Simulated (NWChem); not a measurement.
C$_{2}$H$_{10}$Al$_{2}$O$_{6}$; SMILES of its parts C[O][Al]([OH])[OH].C[O][Al]([OH])[OH]

```xyz
20

Al     0.0231    -1.3998     0.0943
Al    -0.0231     1.3998    -0.0943
O      1.1670    -0.0024    -0.2768
C      2.5728     0.0217    -0.1170
H      2.8862    -0.8143     0.5263
H      3.0703    -0.0621    -1.0955
H      2.8747     0.9668     0.3597
O      0.5710    -2.1104     1.5511
H      0.4903    -3.0520     1.7077
O     -0.4559    -2.4714    -1.1496
H     -0.7163    -2.2172    -2.0349
O     -1.1670     0.0024     0.2768
C     -2.5728    -0.0217     0.1170
H     -2.8862     0.8143    -0.5263
H     -2.8747    -0.9668    -0.3597
H     -3.0703     0.0621     1.0955
O      0.4559     2.4714     1.1496
H      0.7163     2.2172     2.0349
O     -0.5710     2.1104    -1.5511
H     -0.4903     3.0520    -1.7077
```
Atoms are numbered in this order, from 1.

Computed with NWChem. Pople sets run with spherical d functions. Coordinates come from a PBE0/def2-SVP optimisation. Not confirmed as a minimum by frequencies. Vzz is the largest principal value of the second derivative of the potential at the nucleus (NWChem prints the opposite sign); η is the asymmetry. Non-relativistic.

For level PBE0/def2-SVP:

```yaml
Vzz Al2 (a.u.): -0.386
Vzz O12 (a.u.): 1.447
Vzz O19 (a.u.): 1.407
Vzz O17 (a.u.): 1.426
```

Problem. Estimate the same quantities for level PBE/6-31G*.

Solution. The vzz Al2 (a.u.) is -0.361 and the vzz O12 (a.u.) is 1.395. The vzz O19 (a.u.) is 1.331 and the vzz O17 (a.u.) comes out as 1.352.
